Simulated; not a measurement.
Values are calculated unless marked as measured or tabulated.
All-electron atom: the gadolinium ion Gd3+ in [Xe] 4f7 (the NIST ground configuration).

Level of theory: Dirac Kohn-Sham, exchange-only PBE, spin-unpolarised, spherical densities, finite nucleus; open shells fill j = l - 1/2 first; Fermi nuclear charge, rms radius 5.1569 fm (a radial shooting solver on a logarithmic mesh with Libxc functionals).

Energy parts (eV):
total: -306791.05
kinetic: 334599.67
electron-nucleus: -752285.31
Hartree: 117577.52
exchange: -6682.93

Orbitals (lengths in bohr, moments of r in powers of bohr):
| orbital | occ. | eigenvalue (eV) | <r^4> | <1/r> | small-component weight |
|---|---|---|---|---|---|
| 1s1/2 | 2 | -50067.27 | 1.141e-06 | 71.65 | 5.68e-02 |
| 2s1/2 | 2 | -8282.402 | 0.0001809 | 17.09 | 1.26e-02 |
| 2p1/2 | 2 | -7866.418 | 0.0001119 | 17.07 | 1.26e-02 |
| 2p3/2 | 4 | -7170.507 | 0.0001469 | 15.09 | 1.17e-02 |
| 3s1/2 | 2 | -1853.930 | 0.007030 | 6.230 | 3.97e-03 |
| 3p1/2 | 2 | -1673.527 | 0.006392 | 6.146 | 3.92e-03 |
| 3p3/2 | 4 | -1530.787 | 0.007837 | 5.643 | 3.66e-03 |
| 3d3/2 | 4 | -1219.055 | 0.005675 | 5.521 | 3.54e-03 |
| 3d5/2 | 6 | -1187.951 | 0.006044 | 5.396 | 3.47e-03 |
| 4s1/2 | 2 | -392.0069 | 0.1735 | 2.604 | 1.26e-03 |
| 4p1/2 | 2 | -321.7697 | 0.1975 | 2.498 | 1.19e-03 |
| 4p3/2 | 4 | -290.0041 | 0.2419 | 2.327 | 1.10e-03 |
| 4d3/2 | 4 | -174.2602 | 0.3463 | 2.109 | 9.31e-04 |
| 4d5/2 | 6 | -168.5201 | 0.3698 | 2.067 | 9.07e-04 |
| 5s1/2 | 2 | -73.1667 | 5.737 | 1.006 | 2.74e-04 |
| 5p1/2 | 2 | -53.6467 | 9.241 | 0.8932 | 2.20e-04 |
| 5p3/2 | 4 | -49.1599 | 11.63 | 0.8347 | 1.98e-04 |
| 4f5/2 | 6 | -32.5179 | 2.310 | 1.536 | 5.39e-04 |
| 4f7/2 | 1 | -31.7600 | 2.460 | 1.518 | 5.29e-04 |
| 5d3/2 | 0 | -24.0140 | 49.90 | 0.5833 | 9.88e-05 |
| 5d5/2 | 0 | -23.5970 | 53.18 | 0.5722 | 9.54e-05 |
| 6s1/2 | 0 | -22.2513 | 168.3 | 0.4065 | 5.69e-05 |

The highest occupied level is 4f7/2 at -31.760 eV. For comparison, the ionisation energy in NIST's Atomic Spectra Database is 44.4 eV (semi-empirical). In exact Kohn-Sham theory the highest level is minus the ionisation energy, but local and semilocal functionals leave it too shallow, through self-interaction and a potential that decays too fast; potentials with the right tail come closer. Summed over all electrons, <r^2> = 35.45 bohr^2, which gives a Langevin (diamagnetic) susceptibility term of -28.1 x 10^-6 cm^3/mol. The electron density at the nucleus is 6.285e+05 e/bohr^3.

Beside tabulated values, note that spin-unpolarised runs miss the spin-polarisation part of the exchange energy of open shells.

The run behind this took 0.15 s (wall time) on one thread (processor not recorded).
